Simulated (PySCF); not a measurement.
Q: Give a PBE0-D3(BJ)/def2-SVP geometry of trans-Ru(SiH3)2(CO)4 (`[O+]#[C-]->[Ru]([SiH3])([SiH3])(<-[C-]#[O+])(<-[C-]#[O+])<-[C-]#[O+]`). (Singlet state.)

A: 
```xyz
17
C4H6O4RuSi2 angstrom
Ru    -0.0025   -0.0036    0.0033
Si    -0.0125   -0.0109    2.4907
H     -1.3850   -0.2179    3.0562
H      0.4948    1.2775    3.0646
H      0.8501   -1.0986    3.0566
Si     0.0104    0.0167   -2.4838
H     -0.3171   -1.3238   -3.0687
H      1.3426    0.4149   -3.0436
H     -0.9914    0.9812   -3.0443
C      1.9317   -0.0208    0.0175
O      3.0699   -0.0307    0.0209
C     -1.9368    0.0116   -0.0227
O     -3.0750    0.0191   -0.0347
C      0.0145    1.9306    0.0100
O      0.0249    3.0686    0.0184
C     -0.0194   -1.9381    0.0090
O     -0.0277   -3.0763    0.0109
```

Orientation and origin are arbitrary. Atoms count from 1 in this order. All 4 C–Ru bonds measure 1.934 to 1.935 Å. All 4 C–O bonds measure 1.138 Å. Ru1 (ruthenium bonded to 4 C and 2 Si) is octahedral (the three widest angles are 179.7°, 179.6° and 179.6°, the others run from 89.5° to 90.6°). Si2 (silicon bonded to Ru and 3 H) is tetrahedral (angles from 106.5° to 112.4°).

Bonds between heavy atoms (Å): Ru1–Si2 2.487, Ru1–Si6 2.487, Ru1–C10 1.934, Ru1–C12 1.935, Ru1–C14 1.934, Ru1–C16 1.935, C10–O11 1.138, C12–O13 1.138, C14–O15 1.138, C16–O17 1.138.

Theory: PySCF, PBE0-D3(BJ)/def2-SVP geometry optimisation, gas phase, def2 core potentials past Kr.

No PBE0-D3(BJ)/def2-SVP frequencies stand behind this structure, so it isn't proved a minimum.

Hardware: one thread, AMD EPYC 7R43 (x86_64), no GPU, on a shared host. Cost: 5.4 min wall, 1.3 GiB resident at most. This is the geometry optimisation.
